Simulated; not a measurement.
`[OH][Ta]([OH])([OH])([OH])[Cl]` + `CN([SiH3])[SiH2]Cl` → `[OH][Ta]([OH])([OH])([Cl])[Cl]` + `CN([SiH3])[SiH2]O`  (redistribution)

Computed with an electronic-structure code on PBE0-D4/def2-TZVP structures; ΔE is electronic, products minus reactants. CCSD(T)/CBS is the MP2 limit (def2-TZVPP, def2-QZVPP) plus CCSD(T) − MP2 in def2-TZVPP, frozen cores. DFT in def2-TZVPP. B3LYP here is the variant with VWN-RPA as its local correlation; programs differ in this. Elements past krypton have def2 core potentials. For Ta outer-core shells are correlated without core-valence functions, which leaves a few kJ/mol of doubt a bond. One conformer a species, not always the lowest.

```csv
level,ΔE (kJ/mol),difference from CCSD(T)/CBS
PBE-D4,-3.9,6.7
r2SCAN-D4,-7.7,2.9
PBE0-D4,-7.3,3.3
B3LYP-D4,-7.2,3.4
ωB97X-V,-6.1,4.5
ωB97M-V,-8.4,2.2
B2PLYP,-10.6,0.0
PBE,-4.4,6.2
r2SCAN,-7.9,2.7
PBE0,-7.7,2.9
B3LYP,-8.0,2.6
HF/def2-TZVPP,-13.6,-3.0
MP2/def2-TZVPP,-14.5,-3.9
SCS-MP2/def2-TZVPP,-12.7,-2.1
CCSD/def2-TZVPP,-10.1,0.5
CCSD(T)/def2-TZVPP,-11.0,-0.4
HF/def2-QZVPP,-15.0,-4.4
MP2/def2-QZVPP,-14.7,-4.1
SCS-MP2/def2-QZVPP,-12.9,-2.3
HF/CBS(def2),-15.2,-4.6
MP2/CBS(def2),-14.0,-3.4
CCSD/CBS(def2),-9.7,0.9
CCSD(T)/CBS,-10.6,0
```

Largest T1 diagnostic among the species: 0.018.

From PBE to PBE0 (25 % exact exchange), in def2-TZVPP and without D4, ΔE moves by −3.3 kJ/mol.

CCSD(T)/CBS has its own doubt, a few kJ/mol and more with outer-core shells, so smaller differences from it don't rank the levels.

Wall-clock times of runs on species here (9 to 14 atoms): PBE-D4/def2-TZVPP single point (4 runs), 1.3 to 15 s each on 2 to 8 threads, plus one NVIDIA H100 GPU for 2 of the runs; PBE0-D4/def2-TZVP vibrational analysis (2 runs), 87 s to 2.1 min each on 4 to 8 threads. They ran on various AMD EPYC and Arm Neoverse processors. The hosts and some GPUs were shared with other jobs. The program was a development build.
